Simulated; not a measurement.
Reactions of H6SSiSn (`S[SiH2][SnH3]`).

Program: an electronic-structure code. Geometries: PBE0-D4/def2-TZVP. ΔE: electronic, gas phase. CCSD(T)/CBS is the MP2 limit (def2-TZVPP, def2-QZVPP) plus CCSD(T) − MP2 in def2-TZVPP, frozen cores. This one scheme is used for every species. Functionals use def2-TZVPP. B3LYP here is the variant with VWN-RPA as its local correlation; programs differ in this. def2 core potentials past Kr. For Sn outer-core shells are correlated without core-valence functions, which leaves a few kJ/mol of doubt a bond. One conformer a species, not always the lowest.

```json
{"reaction": "`S[SiH2][SnH3]` + `N[SiH](O)F` → `N[SiH](F)[O][SnH3]` + `[SiH3]S`", "HF/CBS(def2) (kJ/mol)": "-31", "B3LYP-D4 (kJ/mol)": "-11"}
{"reaction": "`S[SiH2][SnH3]` + `O[SiH3]` → `[SiH3]O[SiH2]S` + `[SnH4]`", "HF/CBS(def2) (kJ/mol)": "-118", "B3LYP-D4 (kJ/mol)": "-94"}
{"reaction": "`S[SiH2][SnH3]` + `OCF` → `FC[O][SnH3]` + `[SiH3]S`", "HF/CBS(def2) (kJ/mol)": "-12", "B3LYP-D4 (kJ/mol)": "4"}
{"reaction": "`S[SiH2][SnH3]` + `CCN` → `CC[NH][SnH3]` + `[SiH3]S`", "HF/CBS(def2) (kJ/mol)": "30", "B3LYP-D4 (kJ/mol)": "41"}
{"reaction": "`S[SiH2][SnH3]` + CH₄ → `C[SiH2][SnH3]` + H₂S", "HF/CBS(def2) (kJ/mol)": "62", "B3LYP-D4 (kJ/mol)": "65"}
{"reaction": "`S[SiH2][SnH3]` + `FCCCS` → `FC[SiH2][SnH3]` + `SCCS`", "HF/CBS(def2) (kJ/mol)": "108", "B3LYP-D4 (kJ/mol)": "96"}
{"reaction": "`S[SiH2][SnH3]` + `CSS` → `CS[S][SnH3]` + `[SiH3]S`", "HF/CBS(def2) (kJ/mol)": "-42", "B3LYP-D4 (kJ/mol)": "-35"}
{"reaction": "`S[SiH2][SnH3]` + `[AlH2][SH]` → `[AlH2][S][SnH3]` + `[SiH3]S`", "HF/CBS(def2) (kJ/mol)": "-54", "B3LYP-D4 (kJ/mol)": "-37"}
{"reaction": "`S[SiH2][SnH3]` + `O[SiH](F)F` → `F[SiH](F)O[SiH2]S` + `[SnH4]`", "HF/CBS(def2) (kJ/mol)": "-117", "B3LYP-D4 (kJ/mol)": "-89"}
{"reaction": "`S[SiH2][SnH3]` + `CS[SiH2]O` → `O[SiH2][SiH2][SnH3]` + `CSS`", "HF/CBS(def2) (kJ/mol)": "162", "B3LYP-D4 (kJ/mol)": "141"}
```

Give the CCSD(T)/CBS values in the same order. (Best estimate.)

The program gave: -13, -88, 4, 36, 63, 100, -36, -42, -83, 149 kJ/mol.

Largest T1 diagnostic: 0.013, for `FC[O][SnH3]`.

Wall times of runs on species here (3 to 13 atoms): PBE0-D4/def2-TZVPP single point (25 runs), 0.25 to 6 s each on 2 to 4 threads; CCSD(T)/def2-QZVPP single point (6 runs), 3.9 to 59 s each on 2 threads, plus one NVIDIA H100 GPU for 3 of the runs; PBE0-D4/def2-TZVP relaxation (25 runs), 0.6 to 78 s each on 2 to 4 threads, plus one NVIDIA H100 GPU for 2 of the runs; PBE0-D4/def2-TZVP vibrational analysis (21 runs), 1.7 s to 3.5 min each on 2 to 4 threads. They ran on various AMD EPYC, Arm Neoverse and Intel Xeon processors (where recorded). Some hosts and some GPUs were shared with other jobs. The program was a development build.
